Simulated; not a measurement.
Values are calculated unless marked as measured or tabulated.
Neutral zirconium, 40 electrons, occupied as [Kr] 4d2 5s1.75 5p0.25 (fractional occupations, a model configuration). Code: a radial shooting solver on a logarithmic mesh with Libxc functionals. Model: scalar-relativistic Kohn-Sham, LDA (Slater exchange, Perdew-Wang correlation), spin-unpolarised, spherical densities, finite nucleus; Fermi nuclear charge, rms radius 4.2694 fm.

Normalised radial functions P(r) = r R(r), r in bohr:

r             3d       4p
0.004871  0.0002   0.0068
0.006602  0.0004   0.0117
0.008947  0.0009   0.0200
0.01203   0.0021   0.0333
0.0163    0.0050   0.0552
0.0221    0.0114   0.0886
0.02995   0.0253   0.1367
0.04026   0.0537   0.1971
0.05456   0.1116   0.2641
0.07395   0.2197   0.3119
0.1002    0.4035   0.2973
0.1358    0.6783   0.1725
0.1826    1.0117  -0.0662
0.2475    1.3339  -0.3523
0.3354    1.4930  -0.4978
0.4546    1.3779  -0.3248
0.6112    1.0267   0.1445
0.8283    0.5812   0.6872
1.123     0.2352   0.9595
1.521     0.0621   0.8333
2.062     0.0095   0.4895
2.772     0.0008   0.1987
3.757     0.0000   0.0499
5.092     0.0000   0.0070
6.901     0.0000   0.0005
9.278     0.0000   0.0000
12.57     0.0000   0.0000
17.04     0.0000   0.0000

3d: eigenvalue -175.26 eV, 0 radial nodes, <r> = 0.453 bohr, 90 % of the charge inside 0.729 bohr. 4p: eigenvalue -32.825 eV, 2 radial nodes at r = 0.170, 0.565 bohr, <r> = 1.37 bohr, 90 % of the charge inside 2.04 bohr.

Time and hardware: the run behind this needed 0.11 s of wall time on one thread (processor not recorded).
